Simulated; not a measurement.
A set of 12 reactions (substitution), with CCSD(T)/CBS values in kJ/mol:

```
                                                                     reaction     ΔE
                                            `C#CCCl` + CH₃OH → `C#CCOC` + HCl    8.1
                                  `N=CCS` + `[SiH3]CS` → `[SiH3]CSCS` + `C=N`   27.4
                              `N#C[CH2][AlH2]` + `OCF` → `N#CCOCF` + `[AlH3]`  112.9
`F[CH2][GeH]1[O][SiH2]1` + `[OH][SnH3]` → `FC[O][SnH3]` + `[O]1[SiH2][GeH2]1`   11.0
             `C[CH](C)[Mg][F]` + `CC[SiH2]S` → `CC[SiH2]SC` + `C[CH2][Mg][F]`    1.0
                                 `CSCO` + `[OH][InH2]` → `C[O][InH2]` + `OCS`   73.2
                                   `C=C(Cl)OC` + `CCO` → `C=C(Cl)OCC` + CH₃OH   -1.9
           `CCN([SiH3])P` + `[CH3][SbH][OH]` → `CC[O][SbH][CH3]` + `[SiH3]NP`   14.7
                                      `CC(C)C=O` + `S=CS` → `CSC=S` + `CCC=O`   10.8
                              `[SiH3]C=S` + `O[SiH2]O` → `O[SiH2]OC=S` + SiH₄   29.3
                  `[AlH2][CH2][CH2][GeH3]` + NH₃ → `NC[CH2][GeH3]` + `[AlH3]`   63.1
           `[AlH2][CH2][CH2][GeH3]` + CH₃OH → `CO[CH2][AlH2]` + `[CH3][GeH3]`   36.9
```

Computed with an electronic-structure code on PBE0-D4/def2-TZVP structures; ΔE is electronic, products minus reactants. CCSD(T)/CBS is the MP2 limit (def2-TZVPP, def2-QZVPP) plus CCSD(T) − MP2 in def2-TZVPP, frozen cores. This one scheme is used for every species. Functionals use def2-TZVPP. B3LYP here is the variant with VWN-RPA as its local correlation; programs differ in this. Elements past krypton have def2 core potentials. For Ge, In, Mg, Sb, Sn outer-core shells are correlated without core-valence functions, which leaves a few kJ/mol of doubt a bond. Scalar relativity is left out up to krypton. Each species was taken in one conformer, which may not be the lowest.

Task: Give the mean, mean absolute and largest difference (level minus CCSD(T)/CBS, kJ/mol) for: PBE-D4, r2SCAN-D4, PBE0-D4, B3LYP-D4, B2PLYP, PBE, r2SCAN, B3LYP, MP2/def2-TZVPP, SCS-MP2/def2-TZVPP, HF/def2-QZVPP, SCS-MP2/def2-QZVPP, HF/CBS(def2), MP2/CBS(def2). (Estimate.)

Result: The calculation gave: 
```
             level  mean  mean absolute  largest
            PBE-D4  -2.4            3.9    -20.1
         r2SCAN-D4  -2.6            4.8    -20.1
           PBE0-D4  -1.8            3.2    -15.6
          B3LYP-D4  -4.6            5.0    -17.4
            B2PLYP  -3.1            4.2    -12.5
               PBE  -2.4            4.8    -19.4
            r2SCAN  -2.5            5.0    -19.5
             B3LYP  -4.7            6.4    -16.4
    MP2/def2-TZVPP   1.3            2.1     -4.6
SCS-MP2/def2-TZVPP  -1.6            2.5     -5.2
     HF/def2-QZVPP  -8.7           11.0    -18.4
SCS-MP2/def2-QZVPP  -0.5            1.0     -2.8
      HF/CBS(def2)  -8.7           11.0    -18.5
     MP2/CBS(def2)   3.1            4.0      9.4
```

The largest T1 diagnostic in the set is 0.018, for `S=CS` (customary mark 0.02).

CCSD(T)/CBS is a level of theory with its own doubt, and the functionals carry their triple-zeta basis error, so these figures describe this set and don't rank the functionals.

Wall-clock times of runs on species here (2 to 15 atoms): PBE-D4/def2-TZVPP single point (44 runs), 0.25 to 12 s each on 2 to 4 threads, plus one NVIDIA H100 GPU for 4 of the runs; B3LYP-D4/def2-TZVPP single point (44 runs), 0.25 to 16 s each on 2 to 4 threads, plus one NVIDIA H100 GPU for 4 of the runs; r2SCAN-D4/def2-TZVPP single point (44 runs), 0.6 to 13 s each on 2 to 4 threads, plus one NVIDIA H100 GPU for 4 of the runs; MP2/def2-QZVPP single point (36 runs), 4.3 to 35 s each on 2 to 4 threads, plus one NVIDIA H100 GPU for 4 of the runs; PBE0-D4/def2-TZVP relaxation (44 runs), 0.65 to 63 s each on 2 to 4 threads, plus one NVIDIA H100 GPU for 4 of the runs; PBE0-D4/def2-TZVP vibrational analysis (35 runs), 1.5 s to 3.2 min each on 2 to 4 threads. They ran on various AMD EPYC, Arm Neoverse and Intel Xeon processors (where recorded). Some hosts and some GPUs were shared, and the program was a development build.
